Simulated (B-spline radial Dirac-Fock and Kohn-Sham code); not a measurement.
Method: multi-electron Dirac-Fock with separately optimised hole states, Breit and Lamb-shift corrections added in first order. Computed with an atomic code on a B-spline grid. Correlation and solid-state effects are left out.

Question: Identify the element and charge state from the binding energies below (tabulated ground configuration; the least bound level is included).

```csv
level,binding energy (eV)
L1,30099.5
M3,5877.8
M4,5185.8
N3,1533.5
O3,320.4
P2,52.44
"Q2,3",3.74
```

Answer: Lr: Z = 103 with 103 electrons, [Rn] 5f14 7s2 7p1.

Question: Identify the element and charge state from the binding energies below (tabulated ground configuration; the least bound level is included).

```csv
level,binding energy (eV)
1s,164328.0
2s,38275.4
2p1/2,37336.2
2p3/2,30143.1
3s,14717.5
3p3/2,12426.9
3d,11755.8
```

Answer: Rf⁸³⁺: Z = 104 with 21 electrons, [Ar] 3d3. The hydrogen-like estimate √(E/Ry) = 109.9 for the K level lies 5.9 above Z (screening lowers it, relativity raises it); the outermost level, at 11755.8 eV, fixes the charge.

Question: An atom or ion in its tabulated ground configuration has these computed binding energies (the last is its least bound level). Which is it?

```csv
level,binding energy (eV)
L2,22960.4
L3,18519.7
M2,5759.3
N6,472.6
N7,459.5
O3,242.7
Q1,10.80
```

Answer: Am⁺: Z = 95 with 94 electrons, [Rn] 5f7 7s1.
